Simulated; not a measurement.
C3H7FGe can be A, `C[CH](C)[Ge][F]`, or B, `C/[C]([GeH3])=C\F`.

Calculated with an electronic-structure code (gas phase, PBE0-D4/def2-TZVP geometries, no zero-point term in ΔE). CCSD(T)/CBS adds triple-zeta CCSD(T) − MP2 to the extrapolated MP2 energy (def2 sets, frozen cores). DFT in def2-TZVPP. B3LYP here is the variant with VWN-RPA as its local correlation; programs differ in this. For Ge outer-core shells are correlated without core-valence functions, which leaves a few kJ/mol of doubt a bond. Scalar relativity is left out up to krypton. Each species was taken in one conformer, which may not be the lowest.

(1) Which is lower in electronic energy at CCSD(T)/CBS, and by how much? (Estimate.)

(2) Give E(B) − E(A) in kJ/mol with B2PLYP, CCSD/def2-TZVPP, ωB97M-V, CCSD(T)/def2-TZVPP, MP2/def2-TZVPP, B3LYP-D4, B3LYP. (Best estimate.)

Largest T1 diagnostic: 0.013.

## Answers

(1) The program gave: A, by 157.1 kJ/mol.

(2) Computed: B2PLYP 153.7, CCSD/def2-TZVPP 144.4, ωB97M-V 159.3, CCSD(T)/def2-TZVPP 141.9, MP2/def2-TZVPP 149.1, B3LYP-D4 159.7, B3LYP 156.0. None reverses the order clearly.

The D4 term adds +3.7 kJ/mol with B3LYP and +1.8 kJ/mol with PBE0; it sums over pairs of atoms, weighted by their polarisabilities, and B3LYP, whose exchange is more repulsive, gets the larger term.

Wall-clock times of runs on species here (12 atoms): PBE0-D4/def2-TZVPP single point (2 runs), 3.3 to 4 s each; B97M-V/def2-TZVPP single point, 8 s; PBE0-D4/def2-TZVP relaxation (2 runs), 45 to 83 s each; CCSD(T)/def2-TZVPP single point (2 runs), 3.9 to 6.5 min each. They ran on 4 threads of Arm Neoverse V1 or Intel Xeon Platinum 8488C. The hosts were shared, so the times are rough. The program was a development build.
